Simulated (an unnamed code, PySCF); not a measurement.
Species: GeH2, charge 0, multiplicity 3. 
Structure (B3LYP-D3(BJ)/def2-TZVP (unnamed code) minimum search):
```
Ge
H 1 1.5473
H 1 1.5473 2 119.66
```
Charge 0, spin multiplicity 3. This triplet is an excited state (the ground state of GeH2 is a singlet); all values below are for ionisation from the triplet.

Quantity: vertical ionisation energy (to the doublet state of charge +1; each state is the SCF solution reached for its spin), in eV. Cores are frozen in MP2, double hybrids, RPA and coupled cluster. Open shells: UHF or UKS. Spin-orbit coupling is left out. Frozen are the shells of the preceding noble gas and the d and f shells that filled before the atom's block. No relativistic terms. CBS(X,Y): correlation extrapolated as X^-3; Hartree-Fock from the larger set.

| level | program | vertical ionisation energy (eV) | minus last row |
|---|---|---|---|
| HF/def2-TZVPPD | unnamed code | 7.51 | -0.48 |
| wB97M-V/def2-TZVPD | unnamed code | 7.84 | -0.15 |
| MP2/CBS(def2-TZVPPD,def2-QZVPPD) | unnamed code | 7.93 | -0.06 |
| RI-MP2/def2-QZVPPD | unnamed code | 7.91 | -0.08 |
| RI-MP2/CBS(aug-cc-pVTZ,aug-cc-pVQZ) | unnamed code | 7.93 | -0.06 |
| SCS-MP2/def2-TZVPPD | unnamed code | 7.76 | -0.23 |
| CCSD(T)/CBS(aug-cc-pVTZ,aug-cc-pVQZ) | unnamed code | 7.99 | 0.00 |

For comparison, minus the highest occupied orbital energy (PySCF): 5.46 eV at PW6B95/def2-TZVPD, 4.60 eV at BP86/def2-TZVPD, 4.50 eV at M06-L/def2-TZVPD.
